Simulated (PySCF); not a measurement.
Compound: Hf(C5H4Me)Cl3, C₆H₇Cl₃Hf (singlet state).
Cartesian coordinates in Å at the PBE0-D3(BJ)/def2-SVP level; atoms count from 1:
```xyz
17
C6H7Cl3Hf angstrom
Hf    -0.271   -0.500   -1.499
C      0.339    0.536    0.692
C      1.208    1.752    0.709
C     -1.081    0.509    0.623
C     -1.509   -0.841    0.624
C     -0.357   -1.663    0.699
C      0.777   -0.816    0.738
H      2.176    1.558    0.225
H      1.404    2.069    1.746
H      0.727    2.593    0.188
H     -1.727    1.384    0.558
H     -2.539   -1.189    0.555
H     -0.347   -2.752    0.701
H      1.817   -1.139    0.781
Cl     1.952   -0.492   -2.296
Cl    -1.295    1.369   -2.509
Cl    -1.304   -2.379   -2.475
```

NICS = −σ at a ghost point: NICS(0) at the centroid of the ring atoms, NICS(1) 1 Å to either side along the normal of their mean plane, zz for the tensor component along that normal. Level: GIAO KT2/pcSseg-1 (def2-TZVP on Hf) (PySCF, non-relativistic apart from core potentials, gas phase) on the PBE0-D3(BJ)/def2-SVP geometry, one conformer. Atoms past krypton carry core potentials. Spin–orbit coupling is left out although an atom past zinc is present.

Ring bond lengths (Å): C2–C4 1.422, C4–C5 1.417, C5–C6 1.417, C6–C7 1.416, C7–C2 1.422.

**Question.** What do the NICS probes read (ppm)?

**Answer.** 
```json
{"ring": "C2–C4–C5–C6–C7", "type": "5-membered carbocycle", "NICS(0)": "-16.9", "NICS(1), two faces": "-10.6 / -24.5", "NICS(1)zz, two faces": "-27.2 / -23.6", "rms pucker (Å)": "0.00", "centre to ring atoms, mean (Å)": "1.21"}
```

**Question.** What do they say, and how far can they be read as aromaticity?

**Answer.** 
- C2–C4–C5–C6–C7: mean NICS(1)zz -25.4 ppm, shielded. C2, C4, C5, C6, C7 have four or more neighbours; no verdict on aromaticity is drawn. The two faces differ by 3.6 ppm, so no symmetry operation interchanges them.

**Question.** At the second NICS(1) probe listed for ring C2–C4–C5–C6–C7, 1 Å off the ring, what do the in-plane components average?

**Answer.** The isotropic value is a third of the trace: (3 × -24.5 − (-23.6))/2 = -24.9 ppm.

**Question.** List the ring angles.

**Answer.** 
- C2–C4–C5–C6–C7: C2 107.0°, C4 108.6°, C5 107.9°, C6 107.8°, C7 108.7°; sum 540.0° against 540° for a flat convex ring.

**Question.** How do the values depend on the level or the medium?

**Answer.** 
```csv
level,"NICS(0), C2–C4–C5–C6–C7","mean NICS(1)zz, C2–C4–C5–C6–C7"
"KT2/pcSseg-1 (def2-TZVP on Hf), gas",-16.9,-25.4
"PBE0/pcSseg-1 (def2-TZVP on Hf), gas",-17.2,-28.1
```

The geometry is the same throughout.

Time: 2.1 min; peak memory 1.2 GiB. Hardware: Arm Neoverse N1, one thread, no GPU, shared host with 64 logical CPUs at a one-minute load of 82. This is the whole shielding run at KT2/pcSseg-1 (def2-TZVP on Hf), SCF included.
